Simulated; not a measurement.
Start from `C=[CH][GeH2][SiH3]` and change one atom or group to get `C=[CH][GeH2][OH]`.

PBE0-D4/def2-TZVP geometries, multiplicity 1. Each molecule was computed in one conformer, which needn't be the lowest.

Scalar relativity is left out up to krypton.

```tsv
property	`C=[CH][GeH2][SiH3]`
size of the dipole moment (PBE/def2-TZVPP) / D	0.59
size of the dipole moment (ωB97M-V/def2-TZVPP) / D	0.56
size of the dipole moment (B3LYP/def2-TZVPP) / D	0.57
LUMO energy (PBE0/def2-TZVPP) / eV	-0.45
HOMO–LUMO gap (ωB97M-V/def2-TZVPP) / eV	11.22
LUMO energy (ωB97M-V/def2-TZVPP) / eV	1.56
```

(1) What does the change do to each property? (An estimate is asked.)

## Answers

(1) The program gave:
| property | `C=[CH][GeH2][OH]` | shift |
| --- | --- | --- |
| size of the dipole moment (PBE/def2-TZVPP) / D | 1.59 | 1.00 |
| size of the dipole moment (ωB97M-V/def2-TZVPP) / D | 1.70 | 1.14 |
| size of the dipole moment (B3LYP/def2-TZVPP) / D | 1.69 | 1.12 |
| LUMO energy (PBE0/def2-TZVPP) / eV | -0.41 | 0.04 |
| HOMO–LUMO gap (ωB97M-V/def2-TZVPP) / eV | 11.92 | 0.70 |
| LUMO energy (ωB97M-V/def2-TZVPP) / eV | 1.68 | 0.12 |

Dipoles are sizes alone; their direction can turn.

B3LYP here is the variant with VWN-RPA as its local correlation; programs differ in this.

Positive LUMOs are unbound, so they and the gaps depend on the basis.

Wall-clock times of runs on species here (10 to 12 atoms): PBE0-D4/def2-TZVPP single point (2 runs), 2.3 to 3.3 s each; wB97M-V/def2-TZVPP single point (2 runs), 8.5 to 11 s each; PBE0-D4/def2-TZVP relaxation (2 runs), 21 to 77 s each. They ran on 4 threads of Arm Neoverse V2 or Intel Xeon Platinum 8259CL. The hosts were shared, so the times are rough. The program was a development build.
